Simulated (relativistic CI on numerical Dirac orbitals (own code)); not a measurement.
Calculated at this level of theory: Dirac-Coulomb-Breit CI, KLI orbitals optimised for each configuration, model QED, unscaled Slater integrals (own radial code, finite nucleus).

Configurations in the expansion (outside the closed core [Kr] 4d10 4f14): 5s²5p⁶5d¹⁰, 5s²5p⁶5d⁹6s, 5s²5p⁶5d⁹5f, 5s²5p⁶5d⁹6p, 5s²5p⁶5d⁹5g, 5s²5p⁶5d⁹6d, 5s²5p⁶5d⁹7s, 5s²5p⁵5d¹⁰5f, 5s²5p⁶5d⁹7p, 5s²5p⁶5d⁹6f, 5s²5p⁶5d⁹7d, 5s²5p⁶5d⁹8s, 5s²5p⁵5d¹⁰5g, 5s²5p⁶5d⁹8p, 5s²5p⁵5d¹⁰6s, 5s²5p⁶5d⁹7f, 5s5p⁶5d¹⁰5f, 5s²5p⁵5d¹⁰6p, 5s5p⁶5d¹⁰5g, 5s²5p⁵5d¹⁰6d. Double excitations out of closed p, d and f shells are left out; levels of such configurations are missing from the list, as are those of other unlisted configurations, and high levels can miss mixing partners.

At this charge configurations can still be misplaced by up to about 7 % of their energy. Levels and lines within the n = 5 or 6 shells can be off by up to 10 % or somewhat more, and those that change n by about 2 %, since core polarisation is missing. Levels that differ in their count of f electrons can be misplaced by several ten thousand cm⁻¹, since the correlation energy of f electrons is missing or only estimated; rates across such gaps can be off by orders of magnitude.

Outline of the computed level scheme of Rn IX. Lowest level of each configuration: 5s²5p⁶5d¹⁰ ¹S0 at 0.0000 eV; 5s²5p⁶5d⁹6s ³D3 at 35.3567 eV; 5s²5p⁶5d⁹6p ³P°2 at 50.9334 eV; 5s²5p⁶5d⁹5f ³P°0 at 69.1796 eV; 5s²5p⁶5d⁹6d ³S1 at 79.1735 eV.

Some strong electric-dipole decays among the lowest 45 levels: 5s²5p⁶5d⁹6p ¹P°1 → 5s²5p⁶5d¹⁰ ¹S0 (5.0e+10 s⁻¹); 5s²5p⁶5d⁹6d ³G4 → 5s²5p⁶5d⁹6p ³F°3 (2.5e+10 s⁻¹); 5s²5p⁶5d⁹6d ³S1 → 5s²5p⁶5d⁹6p ³P°2 (2.3e+10 s⁻¹); 5s²5p⁶5d⁹5f ³D°1 → 5s²5p⁶5d¹⁰ ¹S0 (2.0e+10 s⁻¹); 5s²5p⁶5d⁹6d ³D2 → 5s²5p⁶5d⁹6p ³P°2 (2.0e+10 s⁻¹); 5s²5p⁶5d⁹6d ³G5 → 5s²5p⁶5d⁹6p ³F°4 (1.8e+10 s⁻¹); 5s²5p⁶5d⁹6d ³F3 → 5s²5p⁶5d⁹6p ³F°3 (1.3e+10 s⁻¹); 5s²5p⁶5d⁹6d ³F4 → 5s²5p⁶5d⁹6p ³D°3 (1.3e+10 s⁻¹).

LS names give the leading component of a level, which can be under half, so a name can repeat, a term be missing and a line seem to break the LS rules.

Run time: the run behind this took 2.5 s of wall time on one thread of Arm Neoverse V1. The host was shared with other jobs, which can slow a run.
